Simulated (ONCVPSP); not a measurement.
Ru: ONCV pseudisation with PBE, scalar-relativistic reference atom.

The input file (ONCVPSP 4.0.1):

```
# ATOM AND REFERENCE CONFIGURATION
# atsym  z   nc   nv     iexc    psfile
  Ru 44.00    8    3        4      upf
#
#   n    l    f
    1    0    2.00
    2    0    2.00
    2    1    6.00
    3    0    2.00
    3    1    6.00
    3    2   10.00
    4    0    2.00
    4    1    6.00
    4    2    7.00
    5    0    0.50
    5    1    0.50
#
# PSEUDOPOTENTIAL AND OPTIMIZATION
# lmax
    2
#
#   l,   rc,      ep,       ncon, nbas, qcut
    0    2.30    0.00    3    6    2.50
    1    2.90    0.00    3    6    2.70
    2    2.30    0.00    4    9    5.40
#
# LOCAL POTENTIAL
# lloc, lpopt,  rc(5),   dvloc0
    0    5    2.30    0.00
#
# VANDERBILT-KLEINMAN-BYLANDER PROJECTORs
# l, nproj, debl
    0    0    3.00
    1    2    1.60
    2    2    1.00
#
# MODEL CORE CHARGE
# icmod, fcfact, rcfact
    3    1.50    1.20
#
# LOG DERIVATIVE ANALYSIS
# epsh1, epsh2, depsh
   -2.00    5.00    0.02
#
# OUTPUT GRID
# rlmax, drl
    6.00    0.01
#
# TEST CONFIGURATIONS
# ncnf
    4
# nvcnf
#   n    l    f
    3
    4    2    7.00
    5    0    1.00
    5    1    0.00
#
    3
    4    2    7.00
    5    0    0.00
    5    1    0.00
#
    3
    4    2    6.00
    5    0    0.00
    5    1    0.00
#
    3
    4    2    7.00
    5    0    0.00
    5    1    1.00
#
```

Command:

```bash
oncvpsp.x < Ru.dat > Ru.out
```

Output (shortened: citation, most of the input echo, consistency checks and plot data are left out):

```
ONCVPSP  (Optimized Norm-Conservinng Vanderbilt PSeudopotential)
scalar-relativistic version 4.0.1

#   n    l    f        energy (Ha)
    1    0    2.00    -8.0622318E+02
    2    0    2.00    -1.1594324E+02
    2    1    6.00    -1.0384133E+02
    3    0    2.00    -2.0442547E+01
    3    1    6.00    -1.6465469E+01
    3    2   10.00    -1.0067045E+01
    4    0    2.00    -2.8379037E+00
    4    1    6.00    -1.7373912E+00
    4    2    7.00    -2.2159593E-01
    5    0    0.50    -1.7720222E-01
    5    1    0.50    -4.9845242E-02

Reference configufation results
  iterations    33
  all-electron total energy (Ha)   -4.53069033D+03

Begin loop to  construct optimized pseudo wave functions
and semi-local pseudopoentials for all angular momenta

Calculating optimized projector #   1

 for l=   0

    Fraction of norm inside rc  0.204025
    Optimizing pswf for qcut=   2.50 a_B^-1,  ecut=   3.14 Ha
    Residual kinetic energy error=  1.06D-03 Ha

    Energy error per electron        Cutoff
         Ha          eV             Ha
         0.01000     0.27211        1.95
         0.00100     0.02721        3.19
         0.00010     0.00272       10.43
         0.00001     0.00027       15.85

   Wellstate for l =  1  n =  7
     eigenvalue =   1.5502
     asymptotic potential =   2.0502
     half-point radius =  5.3986

Calculating optimized projector #   1

 for l=   1

    Fraction of norm inside rc  0.133714
    Optimizing pswf for qcut=   2.70 a_B^-1,  ecut=   3.65 Ha
    Residual kinetic energy error=  4.86D-05 Ha

    Energy error per electron        Cutoff
         Ha          eV             Ha
         0.01000     0.27211        0.45
         0.00100     0.02721        1.86
         0.00010     0.00272        3.38
         0.00001     0.00027        7.69

Calculating optimized projector #   2

 for l=   1

    Fraction of norm inside rc  0.172716
    Optimizing pswf for qcut=   2.70 a_B^-1,  ecut=   3.65 Ha
    Residual kinetic energy error=  1.43D-02 Ha

    Energy error per electron        Cutoff
         Ha          eV             Ha
         0.01000     0.27211        3.73
         0.00100     0.02721        6.64
         0.00010     0.00272       13.71
         0.00001     0.00027       17.22

   Wellstate for l =  2  n =  5
     eigenvalue =   0.7784
     asymptotic potential =   1.2784
     half-point radius =  3.5844

Calculating optimized projector #   1

 for l=   2

    Fraction of norm inside rc  0.816030
    Optimizing pswf for qcut=   5.41 a_B^-1,  ecut=  14.63 Ha
    Residual kinetic energy error=  2.48D-04 Ha

    Energy error per electron        Cutoff
         Ha          eV             Ha
         0.01000     0.27211       10.86
         0.00100     0.02721       13.38
         0.00010     0.00272       24.84
         0.00001     0.00027       57.52

Calculating optimized projector #   2

 for l=   2

    Fraction of norm inside rc  0.217115
    Optimizing pswf for qcut=   5.41 a_B^-1,  ecut=  14.63 Ha
    Residual kinetic energy error=  6.80D-04 Ha

    Energy error per electron        Cutoff
         Ha          eV             Ha
         0.01000     0.27211       11.63
         0.00100     0.02721       14.25
         0.00010     0.00272       23.98
         0.00001     0.00027       64.93

Construct Vanderbilt / Kleinmman-Bylander projectors

B matrix Hermiticity error, ll=   1
   1   2   -3.8443E-05

  Orthonormal projector coefficients  1.5005E+00  4.0325E-01

B matrix Hermiticity error, ll=   2
   1   2    1.0196E-04

  Orthonormal projector coefficients -6.3195E+00 -1.8127E+00

Model core correction analysis
  based on d2Exc/dn_idn_j

d2excae - all-electron derivatives

   -1.836376D-02   -9.649284D-03   -4.127908D-03
   -9.647743D-03   -2.860458D-02   -2.188079D-02
   -4.125418D-03   -2.187856D-02   -2.957141D-02

d2excps - pseudofunction derivatives with no core correction

   -2.995141D-02   -1.110586D-02   -4.493135D-03
   -1.110322D-02   -2.999029D-02   -2.251286D-02
   -4.490424D-03   -2.251202D-02   -2.991621D-02

rms 2nd derivative error    3.966809E-03

rmatch, rhocmatch    1.3551    2.9456

Teter function model core charge with specified parameters

d2excps - pseudofunction derivatives with core correction

   -2.703381D-02   -1.100497D-02   -4.475177D-03
   -1.100241D-02   -2.991209D-02   -2.249042D-02
   -4.472465D-03   -2.248954D-02   -2.990869D-02

rms 2nd derivative error    3.012051E-03

Pseudoatom total energy  -15.888951

Diagnostic tests using Vanderbilt-Kleinman-Bylander pseudopotentials
  1 or more projectors used as specified by nproj input data

   l    rcore       rmatch      e in        delta e   norm test  slope test

   0   2.3077669   2.3778357  -0.1772022  -0.0000009   0.9999986   1.0000092

   1   2.9141586   3.0026388  -0.0498452   0.0000018   1.0000269   0.9999578
   1   2.9141586   3.0026388   1.5501548  -0.0000278   1.0001829   1.0001829

   2   2.3077669   2.3778357  -0.2215959  -0.0000002   1.0000866   1.0000932
   2   2.3077669   2.3778357   0.7784041   0.0000089   1.0001202   1.0001202

 Testing for bound ghosts
   n   l    E NL Schr. Eq   E Basis Diag.   E Cutoff

   2   1       -0.049843       -0.035992     17.90

   3   2       -0.221596       -0.221212     83.32

 Testing for highly-localized positive-energy ghosts
       l    <radius>/rc     E Basis Diag.   E Cutoff

Test configuration 0

   n   l     f        eae           eps        diff
   1   0  2.0000 -806.22317720
   2   0  2.0000 -115.94324323
   2   1  6.0000 -103.84132985
   3   0  2.0000  -20.44254710
   3   1  6.0000  -16.46546885
   3   2 10.0000  -10.06704518
   4   0  2.0000   -2.83790368
   4   1  6.0000   -1.73739117
   4   2  7.0000   -0.22159593   -0.22159615   -2.19D-07
   5   0  0.5000   -0.17720222   -0.17720310   -8.72D-07
   5   1  0.5000   -0.04984524   -0.04984349    1.75D-06

    Total energies and differences
      AE_ref= -4.53069033D+03  AE_tst= -4.53069033D+03  dif=  0.00D+00
      PS_ref= -1.58889508D+01  PS_tst= -1.58889508D+01  dif=  6.17D-12
      PSP excitation error= -6.17D-12

Test configuration 1

   n   l     f        eae           eps        diff
   1   0  2.0000 -806.19226258
   2   0  2.0000 -115.91337527
   2   1  6.0000 -103.81142209
   3   0  2.0000  -20.41224764
   3   1  6.0000  -16.43517702
   3   2 10.0000  -10.03684495
   4   0  2.0000   -2.80659264
   4   1  6.0000   -1.70576332
   4   2  7.0000   -0.19118430   -0.19129255   -1.08D-04
   5   0  1.0000   -0.15580714   -0.15597901   -1.72D-04

    Total energies and differences
      AE_ref= -4.53069033D+03  AE_tst= -4.53075259D+03  dif= -6.23D-02
      PS_ref= -1.58889508D+01  PS_tst= -1.59512624D+01  dif= -6.23D-02
      PSP excitation error=  4.83D-05

Test configuration 2

   n   l     f        eae           eps        diff
   1   0  2.0000 -806.46376883
   2   0  2.0000 -116.18083304
   2   1  6.0000 -104.07911963
   3   0  2.0000  -20.68091432
   3   1  6.0000  -16.70382927
   3   2 10.0000  -10.30517050
   4   0  2.0000   -3.07860716
   4   1  6.0000   -1.97905601
   4   2  7.0000   -0.46095259   -0.45974570    1.21D-03

    Total energies and differences
      AE_ref= -4.53069033D+03  AE_tst= -4.53048460D+03  dif=  2.06D-01
      PS_ref= -1.58889508D+01  PS_tst= -1.56835035D+01  dif=  2.05D-01
      PSP excitation error=  2.83D-04

Test configuration 3

psatom: WARNING lschvkbb convergence error n,l,iter=   2   1   4
ea(ii),et,emin,emax -5.385108E-02 -5.923619E-02 -5.923619E-02 -5.923619E-02
run_config: WARNING for fully non-local PS atom, stg. 1
 WARNING no output for configuration 4

Test configuration 4

   n   l     f        eae           eps        diff
   1   0  2.0000 -806.25094896
   2   0  2.0000 -115.97001271
   2   1  6.0000 -103.86813115
   3   0  2.0000  -20.46975257
   3   1  6.0000  -16.49266584
   3   2 10.0000  -10.09415356
   4   0  2.0000   -2.86605659
   4   1  6.0000   -1.76580603
   4   2  7.0000   -0.24862301   -0.24856654    5.65D-05
   5   1  1.0000   -0.06324187   -0.06320233    3.95D-05

    Total energies and differences
      AE_ref= -4.53069033D+03  AE_tst= -4.53062538D+03  dif=  6.49D-02
      PS_ref= -1.58889508D+01  PS_tst= -1.58240314D+01  dif=  6.49D-02
      PSP excitation error=  2.49D-05
```

The run took about 2.9 s on one core of a shared server CPU.
